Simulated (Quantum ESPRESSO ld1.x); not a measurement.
Values are calculated unless marked as measured or tabulated.
All-electron atom: Fr61+ in [Ar] 3d8.

Level of theory: Dirac Kohn-Sham, revPBE, spin-unpolarised, spherical densities, point nucleus; open shells fill j = l - 1/2 first (ld1.x of Quantum ESPRESSO 7.5).

Energy parts (hartree):
part                     energy
total                 -20926.68
kinetic                25492.68
electron-nucleus      -49196.80
Hartree                 3059.77
exchange-correlation    -282.34

Orbitals (lengths in bohr, moments of r in powers of bohr; <r^-3> diverges for s and p1/2):
orbital,occ.,eigenvalue (hartree),<r^-3>,<r^2>,<1/r>
1s1/2,2,-3867.2637,-,0.0003050,111.7
2s1/2,2,-823.8356,-,0.004506,27.99
2p1/2,2,-799.1080,-,0.003138,27.88
2p3/2,4,-691.3386,29120,0.004291,21.45
3s1/2,2,-301.1042,-,0.02766,10.56
3p1/2,2,-290.5549,-,0.02482,10.45
3p3/2,4,-264.3310,7627,0.03014,8.755
3d3/2,4,-248.4232,1359,0.02239,8.627
3d5/2,4,-242.7971,1081,0.02379,8.266

The highest occupied level is 3d5/2 at -6606.8 eV. For comparison, the ionisation energy in NIST's Atomic Spectra Database is 6678 eV (theoretical). In exact Kohn-Sham theory the highest level is minus the ionisation energy, but local and semilocal functionals leave it too shallow, through self-interaction and a potential that decays too fast; potentials with the right tail come closer. Summed over all electrons, <r^2> = 0.4433 bohr^2, which gives a Langevin (diamagnetic) susceptibility term of -0.351 x 10^-6 cm^3/mol.

Beside tabulated values, note that spin-unpolarised runs miss the spin-polarisation part of the exchange energy of open shells.

The run behind this took 1.1 s of wall time on one thread (processor not recorded).
